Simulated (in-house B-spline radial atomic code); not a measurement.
Successive ionisation energies of nobelium; each step leads to the configuration of the next row (after the last: [Kr] 4d10 4f5/2(2)). Dirac energy differences include first-order Breit, QED and recoil terms. NIST's values go from ground level to ground level; the uncertainty of those that are theory runs from under 0.1 % in few-electron ions to several per cent in heavy many-electron ones. Computed with a B-spline radial code for spherical atoms: Dirac-Hartree-Fock, jj configuration that fills j = l - 1/2 first, finite nuclei.

A number in brackets counts the electrons of a j subshell.

| ion | configuration | ionisation energy (eV) | tabulated value (eV) | computed minus tabulated (eV) | highest orbital | largest mean radius (bohr) |
| --- | --- | --- | --- | --- | --- | --- |
| No47+ | [Kr] 4d10 4f5/2(6) 4f7/2(3) | 2475.8 | 2380 | 96 | 4f7/2 | 0.29261 |
| No48+ | [Kr] 4d10 4f5/2(6) 4f7/2(2) | 2558.0 | 2470 | 88 | 4f7/2 | 0.29135 |
| No49+ | [Kr] 4d10 4f5/2(6) 4f7/2(1) | ? | ? | ? | ? | ? |
| No50+ | [Kr] 4d10 4f5/2(6) | 2759.8 | 2680 | 80 | 4f5/2 | 0.28885 |
| No51+ | [Kr] 4d10 4f5/2(5) | ? | ? | ? | ? | ? |
| No52+ | [Kr] 4d10 4f5/2(4) | 2932.6 | 2860 | 73 | 4f5/2 | 0.28623 |
| No53+ | [Kr] 4d10 4f5/2(3) | 3020.5 | 2950 | 70 | 4f5/2 | 0.28492 |

Question: Fill in the row of No49+.

Answer: ionisation energy (eV): 2641.1; tabulated value (eV): 2570; computed minus tabulated (eV): 71; highest orbital: 4f7/2; largest mean radius (bohr): 0.2901.

Question: Fill in the row of No51+.

Answer: ionisation energy (eV): 2845.7; tabulated value (eV): 2760; computed minus tabulated (eV): 86; highest orbital: 4f5/2; largest mean radius (bohr): 0.28754.

Timing: 8 timed runs behind this took 0.42 to 0.9 s of wall time each (median 0.59 s), on one thread (processor not recorded).
